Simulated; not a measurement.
Species: Pa+. Configuration: [Rn] 5f2 7s2 (the NIST ground configuration). Calculated with a radial shooting solver on a logarithmic mesh with Libxc functionals: Dirac Kohn-Sham, LDA (Slater exchange, Perdew-Wang correlation), spin-unpolarised, spherical densities, point nucleus; open shells are shared between the two j in proportion to 2j + 1.

Spin-orbit splittings of the eigenvalues, e(l+1/2) - e(l-1/2), with zeta = 2 splitting/(2l+1) and mean radii in bohr:

shell  occ.  splitting (eV)  zeta (eV)  <r> j=l-1/2  <r> j=l+1/2
2p        6            3624       2416      0.04661      0.05671
3p        6           832.4      554.9       0.1407       0.1589
3d       10           169.9      67.96       0.1370       0.1424
4p        6           216.0      144.0       0.3243       0.3608
4d       10           39.84      15.93       0.3581       0.3691
4f       14           10.27      2.934       0.3597       0.3652
5p        6           50.60      33.74       0.7111       0.7911
5d       10           7.444      2.978       0.8917       0.9205
5f        2          0.7221     0.2063        1.535        1.583
6p        6           8.350      5.567        1.687        1.920
6d        0          0.5922     0.2369        2.864        2.990
7p        0           1.026     0.6838        4.493        5.018

Time and hardware: the run behind this took 0.27 s (wall time) on one thread (processor not recorded).
